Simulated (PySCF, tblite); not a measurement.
Isomers of C5H7N2 (doublet state), one GFN2-xTB conformer each. Single-point energies are computed at B3LYP/pcH-1 (PySCF, gas phase, no added dispersion term), electronic only. GFN2-xTB treats the open shell by occupation alone, and not every SCF solution was tested for stability.

```tsv
SMILES	GFN2-xTB relative energy (kJ/mol)
[CH2]c1cnn(C)c1	0.0
[H]/[C]=N/N(C=C)C=C	272.1
C/N=C\C#CC[NH]	305.4
[CH2]/N=C\C#CCN	218.4
[H]/[C]=C/N(C=C)N=C	301.1
C=[C]N(C=C)N=C	270.7
```

Conformers: `[CH2:1][c:2]1[cH:3][n:4][n:5]([CH3:6])[cH:7]1` (doublet state) with H–C1–C2–C3 180° and 0°; `[H]/[C:1]=[N:2]/[N:3]([CH:4]=[CH2:5])[CH:6]=[CH2:7]` (doublet state) with C1–N2–N3–C4 1°, N2–N3–C4–C5 171°, N2–N3–C6–C7 -5°; `[CH3:1]/[N:2]=[CH:3]\[C:4]#[C:5][CH2:6][NH:7]` (doublet state) with C5–C6–N7–H -2°; `[CH2:1]/[N:2]=[CH:3]\[C:4]#[C:5][CH2:6][NH2:7]` (doublet state) with H–C1–N2–C3 -168° and 15°, C5–C6–N7–H -58° and 61°; `[H]/[C:1]=[CH:2]/[N:3]([CH:4]=[CH2:5])[N:6]=[CH2:7]` (doublet state) with C1–C2–N3–C4 180°, C2–N3–C4–C5 180°, C2–N3–N6–C7 0°; `[CH2:1]=[C:2][N:3]([CH:4]=[CH2:5])[N:6]=[CH2:7]` (doublet state) with C1–C2–N3–C4 120°, C2–N3–C4–C5 -4°, C2–N3–N6–C7 2°.

What does B3LYP/pcH-1 give for the same structures?

| SMILES | B3LYP/pcH-1 E (Eh) | B3LYP/pcH-1 (kJ/mol) | GFN2-xTB (kJ/mol) | point group |
| --- | --- | --- | --- | --- |
| [CH2]c1cnn(C)c1 | -304.19826 | 0.0 | 0.0 | Cs |
| [CH2]/N=C\C#CCN | -304.13919 | 155.1 | 218.4 | C1 |
| C/N=C\C#CC[NH] | -304.10960 | 232.8 | 305.4 | C1 |
| [H]/[C]=N/N(C=C)C=C | -304.10611 | 241.9 | 272.1 | – |
| C=[C]N(C=C)N=C | -304.10047 | 256.7 | 270.7 | C1 |
| [H]/[C]=C/N(C=C)N=C | -304.08491 | 297.6 | 301.1 | Cs |

Both levels put the same isomer lowest; measured from each level's own lowest isomer, the values differ by up to 72.6 kJ/mol (C/N=C\C#CC[NH]: 305.4 against 232.8). Neighbours under 21 kJ/mol apart (C/N=C\C#CC[NH] and [H]/[C]=N/N(C=C)C=C; [H]/[C]=N/N(C=C)C=C and C=[C]N(C=C)N=C) can change places with a better method, another conformer or zero-point energy.

What happens when harmonic zero-point energies from GFN2-xTB frequencies are added?

```tsv
SMILES	ZPE (kJ/mol)	electronic (kJ/mol)	with ZPE (kJ/mol)
[CH2]c1cnn(C)c1	288.8	0.0	0.0
[CH2]/N=C\C#CCN	281.1	155.1	147.3
C/N=C\C#CC[NH]	275.8	232.8	219.7
[H]/[C]=N/N(C=C)C=C	279.7	241.9	232.8
C=[C]N(C=C)N=C	276.9	256.7	244.8
[H]/[C]=C/N(C=C)N=C	272.0	297.6	280.8
```

The zero-point energies span 16.8 kJ/mol. The order is unchanged.

Wall times with 14 atoms in the input: PySCF (6 runs), 43 to 73 s each. They ran on one thread of various Arm Neoverse and Intel Xeon processors. Each time covers all that its run computed. The hosts were shared, so the times are rough.
